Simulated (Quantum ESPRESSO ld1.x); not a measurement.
Species: Pa61+. Configuration: [Ar] 3d10 4s2 (the NIST ground configuration). Method: Dirac Kohn-Sham, LDA (Slater exchange, Hedin-Lundqvist correlation), spin-unpolarised, spherical densities, point nucleus; computed with ld1.x of Quantum ESPRESSO 7.5.

Unscreened Slater integrals over Kohn-Sham orbitals (hartree). Large and small components are both included. Empty in this configuration: 4p1/2.

| integral | value |
|---|---|
| F0(4s1/2,4s1/2) | 3.0961 |
| F0(4s1/2,3d5/2) | 3.8531 |
| G2(4s1/2,3d5/2) | 0.38355 |
| F0(4s1/2,3d3/2) | 3.8815 |
| G2(4s1/2,3d3/2) | 0.37612 |
| F0(4s1/2,3p3/2) | 3.7737 |
| G1(4s1/2,3p3/2) | 0.40298 |
| F0(4s1/2,4p1/2) | 3.1271 |
| G1(4s1/2,4p1/2) | 2.0523 |
| F0(3d5/2,3d5/2) | 6.5641 |
| F2(3d5/2,3d5/2) | 3.3809 |
| F4(3d5/2,3d5/2) | 2.1839 |
| F0(3d5/2,3d3/2) | 6.6825 |
| F2(3d5/2,3d3/2) | 3.4160 |
| G2(3d5/2,3d3/2) | 3.3150 |
| G4(3d5/2,3d3/2) | 2.1398 |
| F0(3d5/2,3p3/2) | 6.0915 |
| F2(3d5/2,3p3/2) | 2.9047 |
| G1(3d5/2,3p3/2) | 3.0549 |
| G3(3d5/2,3p3/2) | 2.0498 |
| F0(3d5/2,4p1/2) | 3.9343 |
| G3(3d5/2,4p1/2) | 0.40499 |
| F0(3d3/2,3d3/2) | 6.8105 |
| F2(3d3/2,3d3/2) | 3.4622 |
| F0(3d3/2,3p3/2) | 6.1846 |
| F2(3d3/2,3p3/2) | 2.8895 |
| G1(3d3/2,3p3/2) | 2.9646 |
| G3(3d3/2,3p3/2) | 1.9883 |
| F0(3d3/2,4p1/2) | 3.9662 |
| G1(3d3/2,4p1/2) | 0.39728 |
| F0(3p3/2,3p3/2) | 5.8211 |
| F2(3p3/2,3p3/2) | 2.8837 |
| F0(3p3/2,4p1/2) | 3.8508 |
| G2(3p3/2,4p1/2) | 0.42332 |
| F0(4p1/2,4p1/2) | 3.1629 |

Cost: the calculation behind this took 0.68 s (wall time) on one thread (processor not recorded).
